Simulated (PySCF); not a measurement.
C₄H₁₃NO₂Sn, SMILES [O](C)[Sn]([CH2]C)([NH2])[O]C, GFN2-xTB optimised geometry.

```
21

C      2.18     0.34    -1.19
C      1.60    -0.38     0.00
Sn    -0.63    -0.38     0.00
N     -1.45    -1.40     1.62
O     -1.57    -1.19    -1.63
C     -1.57    -2.55    -1.94
O     -1.21     1.56     0.00
C     -2.37     2.09    -0.59
H      1.86     1.38    -1.21
H      3.27     0.31    -1.14
H      1.87    -0.13    -2.13
H      1.88     0.09     0.94
H      1.88    -1.43     0.03
H     -1.48    -0.81     2.44
H     -2.42    -1.66     1.42
H     -1.89    -3.17    -1.10
H     -2.29    -2.68    -2.76
H     -0.59    -2.90    -2.29
H     -3.27     1.79    -0.04
H     -2.47     1.79    -1.63
H     -2.27     3.17    -0.54
```

Density from PySCF with CAM-B3LYP/def2-SVP, def2 effective core potentials past Kr at that geometry. The core electrons that the potentials of Sn replace are not part of the density.

Minimum of the electron density along straight lines between bonded atoms, close to the bond critical point (lines longer than 1.1 times the sum of covalent radii, or with two minima, are not listed):

```json
[
 {"bond": "C1–C2", "length / Å": "1.510", "ρ at the minimum / e bohr⁻³": "0.249", "∇²ρ there / e bohr⁻⁵": "…", "position (fraction from the first atom)": "0.49"},
 {"bond": "C2–Sn3", "length / Å": "2.227", "ρ at the minimum / e bohr⁻³": "0.092", "∇²ρ there / e bohr⁻⁵": "0.08", "position (fraction from the first atom)": "0.50"},
 {"bond": "Sn3–N4", "length / Å": "2.079", "ρ at the minimum / e bohr⁻³": "0.101", "∇²ρ there / e bohr⁻⁵": "0.35", "position (fraction from the first atom)": "0.50"},
 {"bond": "Sn3–O5", "length / Å": "2.045", "ρ at the minimum / e bohr⁻³": "0.093", "∇²ρ there / e bohr⁻⁵": "0.45", "position (fraction from the first atom)": "0.51"},
 {"bond": "O5–C6", "length / Å": "1.399", "ρ at the minimum / e bohr⁻³": "0.263", "∇²ρ there / e bohr⁻⁵": "-0.46", "position (fraction from the first atom)": "0.66"},
 {"bond": "Sn3–O7", "length / Å": "2.030", "ρ at the minimum / e bohr⁻³": "0.096", "∇²ρ there / e bohr⁻⁵": "…", "position (fraction from the first atom)": "0.51"},
 {"bond": "O7–C8", "length / Å": "1.401", "ρ at the minimum / e bohr⁻³": "0.261", "∇²ρ there / e bohr⁻⁵": "…", "position (fraction from the first atom)": "0.66"},
 {"bond": "C1–H9", "length / Å": "1.088", "ρ at the minimum / e bohr⁻³": "0.279", "∇²ρ there / e bohr⁻⁵": "-1.05", "position (fraction from the first atom)": "0.63"},
 {"bond": "C1–H10", "length / Å": "1.091", "ρ at the minimum / e bohr⁻³": "0.275", "∇²ρ there / e bohr⁻⁵": "-1.01", "position (fraction from the first atom)": "0.63"},
 {"bond": "C1–H11", "length / Å": "1.089", "ρ at the minimum / e bohr⁻³": "0.277", "∇²ρ there / e bohr⁻⁵": "-1.03", "position (fraction from the first atom)": "0.63"},
 {"bond": "C2–H12", "length / Å": "1.086", "ρ at the minimum / e bohr⁻³": "0.278", "∇²ρ there / e bohr⁻⁵": "-1.03", "position (fraction from the first atom)": "0.63"},
 {"bond": "C2–H13", "length / Å": "1.088", "ρ at the minimum / e bohr⁻³": "0.277", "∇²ρ there / e bohr⁻⁵": "-1.03", "position (fraction from the first atom)": "0.63"},
 {"bond": "N4–H14", "length / Å": "1.016", "ρ at the minimum / e bohr⁻³": "0.326", "∇²ρ there / e bohr⁻⁵": "-1.49", "position (fraction from the first atom)": "0.77"},
 {"bond": "N4–H15", "length / Å": "1.017", "ρ at the minimum / e bohr⁻³": "0.325", "∇²ρ there / e bohr⁻⁵": "-1.48", "position (fraction from the first atom)": "0.77"},
 {"bond": "C6–H16", "length / Å": "1.092", "ρ at the minimum / e bohr⁻³": "0.281", "∇²ρ there / e bohr⁻⁵": "-1.06", "position (fraction from the first atom)": "0.63"},
 {"bond": "C6–H17", "length / Å": "1.092", "ρ at the minimum / e bohr⁻³": "0.281", "∇²ρ there / e bohr⁻⁵": "-1.08", "position (fraction from the first atom)": "0.64"},
 {"bond": "C6–H18", "length / Å": "1.093", "ρ at the minimum / e bohr⁻³": "0.280", "∇²ρ there / e bohr⁻⁵": "-1.06", "position (fraction from the first atom)": "0.63"},
 {"bond": "C8–H19", "length / Å": "1.093", "ρ at the minimum / e bohr⁻³": "0.280", "∇²ρ there / e bohr⁻⁵": "-1.06", "position (fraction from the first atom)": "0.63"},
 {"bond": "C8–H20", "length / Å": "1.091", "ρ at the minimum / e bohr⁻³": "0.283", "∇²ρ there / e bohr⁻⁵": "-1.08", "position (fraction from the first atom)": "0.64"},
 {"bond": "C8–H21", "length / Å": "1.093", "ρ at the minimum / e bohr⁻³": "0.281", "∇²ρ there / e bohr⁻⁵": "-1.07", "position (fraction from the first atom)": "0.64"}
]
```

**Question.** Fill in the missing entries.

**Answer.** 
- C1–C2, ∇²ρ there / e bohr⁻⁵: -0.58
- Sn3–O7, ∇²ρ there / e bohr⁻⁵: 0.48
- O7–C8, ∇²ρ there / e bohr⁻⁵: -0.43
